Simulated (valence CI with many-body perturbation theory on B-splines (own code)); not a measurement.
**Sensitivity of CI+MBPT for Md XCVI**

Computed by valence CI with perturbative core correlation (CI+MBPT): four valence electrons over a frozen Dirac-Fock core [He], a basis of 6 s, 6 p, 5 d, 3 f, 1 g functions for each j, with the one-electron correlation potential Σ1, the two-electron term Σ2, the three-electron term Σ3, Breit, model QED; selected CI, second order for the rest, scaled by the run's own slope (own B-spline code, finite nucleus).

The last digits are not significant, and no measured levels were compared; by estimate large intervals hold to a few tenths of a per cent, small ones and those within an open d or f shell to about a per cent.

The reference run has the lowest level (2s^2 2p1/2^2) J=0 and an ionisation energy of 39454.8 eV. Its largest variational space holds 7313 state functions.

Levels are named by their leading jj configuration (3d3/2^4 stands for four electrons in 3d with j = 3/2), which in mixed levels can hold well under half, so a name can repeat and another be missing. Letters in brackets count levels of one name in rising energy.

| Level | Reference (eV) | Shift (cm⁻¹) |
| --- | --- | --- |
| (2s^2 2p1/2 2p3/2) J=1 | 6402 | +426 |
| (2s^2 2p1/2 2p3/2) J=2 | 6416 | +686 |
| (2s 2p1/2^2 2p3/2) J=2 | 6918 | +97 |
| (2s 2p1/2^2 2p3/2) J=1 | 7057 | +304 |
| (2s^2 2p3/2^2) J=2 | 12892 | +397 |
| (2s^2 2p3/2^2) J=0 | 12994 | -15 |
| (2s 2p1/2 2p3/2^2) J=2 [a] | 13289 | -24 |
| (2s 2p1/2 2p3/2^2) J=3 | 13333 | -113 |
| (2s 2p1/2 2p3/2^2) J=0 | 13455 | -391 |
| (2s 2p1/2 2p3/2^2) J=1 [a] | 13488 | +178 |
| (2s 2p1/2 2p3/2^2) J=2 [b] | 13490 | +89 |
| (2s 2p1/2 2p3/2^2) J=1 [b] | 13497 | +322 |

The ionisation energy moves by -0.0077 eV.

Which of these changes was made?
A. correlating orbitals by l 3 3 3 2 1 → 2 2 1 1 0; natural orbitals for correlation on → off
B. scale of Σ1 1 → 0.9
C. size limit of the variational space 10000 → 3000; hole-hole ladder in Σ2 on → off; second order for the rest on → off
D. shift of the energy in Σ1 (hartree) 0 → 108.9; logarithmic knot step 0.27 → 0.33

C. size limit of the variational space 10000 → 3000; hole-hole ladder in Σ2 on → off; second order for the rest on → off.

Timing: 5 timed runs behind this took 3.8 to 7 s of wall time each (median 6.1 s), on one thread of Arm Neoverse V1. The hosts were shared with other jobs.
